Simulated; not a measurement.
Dispersion coefficients C6 (hartree bohr^6) between ground-configuration atoms and ions, from the Casimir-Polder integral (3/pi) of alpha_A(iw) alpha_B(iw). Method: scalar-relativistic Kohn-Sham, LDA (Slater exchange, Perdew-Wang correlation), spin-polarised, spherical densities, finite nucleus; open shells are filled with parallel spins first (spin-orbit coupling, left out, can overturn this in heavy ions); Fermi nuclear charge, rms radius of each element as measured or else 0.836 A^(1/3) + 0.57 fm; computed with a radial shooting solver on a logarithmic mesh with Libxc functionals. Response by self-consistent Sternheimer equations with the Hartree and adiabatic LDA kernel, the relativistic mass of each level held fixed and spin-orbit coupling left out. For heavy and open-shell atoms this level of theory can miss by tens of per cent.

| C6 | Si+ | Mn3+ | K3+ | Bi+ | Pa2+ |
|---|---|---|---|---|---|
| Si+ | 98.51 |  |  |  |  |
| Mn3+ | 17.75 | 5.211 |  |  |  |
| K3+ | 24.30 | 6.392 | 8.134 |  |  |
| Bi+ | 155.0 | 31.69 | 42.06 | 250.9 |  |
| Pa2+ | 125.1 | 27.63 | 36.07 | 206.4 | 172.5 |

Static polarisabilities (bohr^3): Si+ ([Ne] 3s2 3p1) 18.82, Mn3+ ([Ar] 3d4) 2.082, K3+ ([Ne] 3s2 3p4) 2.996, Bi+ ([Hg] 6p2) 27.21, Pa2+ ([Rn] 5f2 6d1) 23.58. The combination rule 2 Ca Cb / ((alpha_b/alpha_a) Ca + (alpha_a/alpha_b) Cb) gives 130.1 for Si+-Pa2+, against 125.1 from the integral.

Cost: 5 timed runs behind this took 0.94 to 5.9 s of wall time each (median 3.6 s), on one thread (processor not recorded).
